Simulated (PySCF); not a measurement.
boric acid (BH₃O₃), SMILES OB(O)O. Atoms are numbered in the order given.

```xyz
7

O     -0.6153    -1.2379     0.0000
B     -0.0330    -0.0107     0.0000
O      1.3396     0.0596     0.0000
O     -0.8693     1.0684     0.0000
H      0.0484    -1.9332     0.0000
H      1.7062     0.9462     0.0000
H     -0.4297     1.9203     0.0000
```
Charge 0, spin multiplicity 1.

The structure is a stationary point at PBE0-D3(BJ)/def2-SVP. The values are those of a single conformer: the planar Cs one, with one OH group turned round relative to the lowest-energy C3h form, in which the three OH groups are equivalent.

Calculation: PBE/def2-TZVPD run with PySCF.

Mulliken values depend strongly on the basis, most of all with diffuse functions as here. Atomic charges (e):

| atom | meta-Löwdin | Mulliken | IAO |
|---|---|---|---|
| O1 | -0.51 | -0.40 | -0.56 |
| B2 | 0.53 | 0.47 | 0.59 |
| O3 | -0.54 | -0.41 | -0.58 |
| O4 | -0.52 | -0.42 | -0.56 |
| H5 | 0.35 | 0.28 | 0.38 |
| H6 | 0.35 | 0.24 | 0.37 |
| H7 | 0.34 | 0.25 | 0.37 |
